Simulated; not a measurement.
Species: Th+. Configuration: [Rn] 6d1 7s1.75 7d0.25 (fractional occupations, a model configuration).

Method: scalar-relativistic Kohn-Sham, LDA (Slater exchange, Perdew-Zunger correlation), spin-unpolarised, spherical densities, finite nucleus; Fermi nuclear charge, rms radius 5.7848 fm; computed with a radial shooting solver on a logarithmic mesh with Libxc functionals.

Energy parts (Ry):
total: -52839.7439
kinetic: 61503.6002
electron-nucleus: -133154.1191
Hartree: 19690.3584
exchange-correlation: -879.5835

Orbitals (lengths in bohr, moments of r in powers of bohr; <r^-3> diverges for s and p1/2; r(max) is where P^2 peaks):
| orbital | occ. | eigenvalue (Ry) | <r^4> | <r^-3> | r(max) | <r> |
|---|---|---|---|---|---|---|
| 1s | 2 | -8072.844 | 2.206e-07 | - | 0.008461 | 0.01411 |
| 2s | 2 | -1497.796 | 0.00003054 | - | 0.05000 | 0.05927 |
| 2p | 6 | -1255.020 | 0.00002716 | 43250 | 0.04244 | 0.05488 |
| 3s | 2 | -375.8665 | 0.001080 | - | 0.1413 | 0.1529 |
| 3p | 6 | -308.0446 | 0.001266 | 10400 | 0.1435 | 0.1566 |
| 3d | 10 | -246.8746 | 0.0009748 | 1179 | 0.1171 | 0.1422 |
| 4s | 2 | -94.89604 | 0.02216 | - | 0.3151 | 0.3321 |
| 4p | 6 | -72.70222 | 0.03048 | 2701 | 0.3357 | 0.3567 |
| 4d | 10 | -49.60450 | 0.03870 | 277.7 | 0.3391 | 0.3709 |
| 4f | 14 | -24.85724 | 0.04686 | 61.19 | 0.2959 | 0.3702 |
| 5s | 2 | -21.41513 | 0.4146 | - | 0.6594 | 0.6972 |
| 5p | 6 | -14.62331 | 0.6837 | 622.5 | 0.7323 | 0.7847 |
| 5d | 10 | -7.30299 | 1.456 | 51.24 | 0.8345 | 0.9289 |
| 6s | 2 | -3.99502 | 9.677 | - | 1.408 | 1.528 |
| 6p | 6 | -2.32075 | 22.13 | 106.3 | 1.670 | 1.859 |
| 6d | 1 | -0.76215 | 135.9 | 4.883 | 2.346 | 2.821 |
| 7s | 1.75 | -0.79713 | 324.6 | - | 3.310 | 3.667 |
| 7d | 0.25 | -0.20662 | 7785 | 0.6054 | 7.262 | 8.061 |

The highest occupied level is 7d at -2.811 eV. The electron density at the nucleus is 5.703e+06 e/bohr^3 (large components only).

Timing: the run behind this took 0.25 s on one thread (processor not recorded).
